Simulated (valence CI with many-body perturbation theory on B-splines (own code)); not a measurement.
The numbers below are computed, except where a source is named.
# Bi12+: what the settings do

Level of theory: configuration interaction combined with many-body perturbation theory (CI+MBPT): three valence electrons over a frozen Dirac-Fock core [Xe] 4f14, a basis of 6 s, 6 p, 5 d, 5 f, 1 g functions for each j, with the one-electron correlation potential Σ1 (screened to all orders), the two-electron term Σ2, the three-electron term Σ3, Breit, model QED; selected single and double excitations, second order for the rest, scaled by the run's own slope (own B-spline code, finite nucleus).

No measured spectrum was set against this ion. As an estimate, terms of the open shell hold to 2 to 4 % of their energy, and close levels can change places. The list stops below the first excitations out of the core. Only levels of the ground parity were solved; by the run's estimate the other parity begins above the list, which can be wrong where configurations are misplaced.

The reference run has the lowest level (5d3/2^3) J=3/2 and an ionisation energy of 230.425 eV. Its largest variational space holds 3338 state functions.

Levels are named by their leading jj configuration (3d3/2^4 stands for four electrons in 3d with j = 3/2), which in mixed levels can hold well under half, so a name can repeat and another be missing. Letters in brackets count levels of one name in rising energy.

Changed runs:
A. three-electron term on → off
B. scale of Σ1 1 → 0
C. Breit term on → off; QED terms on → off
D. Davidson iteration limit 60 → 3 (bad on purpose)

Excitation energies of the reference run in cm⁻¹, and shifts in cm⁻¹:

| Level | Reference | A | B | C | D |
| --- | --- | --- | --- | --- | --- |
| (5d3/2^2 5d5/2) J=5/2 [a] | 23919 | -62 | -877 | +472 | 0 |
| (5d3/2^2 5d5/2) J=3/2 | 33868 | -146 | -793 | +403 | 0 |
| (5d3/2^2 5d5/2) J=7/2 | 35248 | -1.6 | -1018 | +566 | 0 |
| (5d3/2^2 5d5/2) J=9/2 | 38430 | +7.6 | -933 | +535 | 0 |
| (5d3/2^2 5d5/2) J=1/2 | 39420 | -136 | -876 | +449 | 0 |
| (5d3/2^2 5d5/2) J=5/2 [b] | 60314 | +65 | -1277 | +651 | 0 |
| (5d3/2 5d5/2^2) J=7/2 [a] | 61843 | +70 | -1712 | +908 | 0 |
| (5d3/2 5d5/2^2) J=9/2 | 65595 | -72 | -1833 | +1002 | 0 |
| (5d3/2 5d5/2^2) J=3/2 [a] | 72230 | +126 | -1799 | +918 | 0 |
| (5d3/2 5d5/2^2) J=1/2 | 75330 | -207 | -1837 | +938 | 0 |
| (5d3/2 5d5/2^2) J=11/2 | 78780 | -9.0 | -1865 | +1027 | 0 |
| (5d3/2 5d5/2^2) J=5/2 [a] | 82635 | +368 | -1665 | +838 | 0 |
| Ionisation energy (eV) | 230.425 | -0.0042 | -1.946 | +0.074 | 0 |

Run D: The Davidson iterations stopped at their limit.

Time and hardware: 5 timed runs behind this (1 unconverged or failed) lasted 62 to 65 s of wall time each (median 64 s), on one thread of Arm Neoverse V1. The hosts were shared with other jobs, which can slow a run.
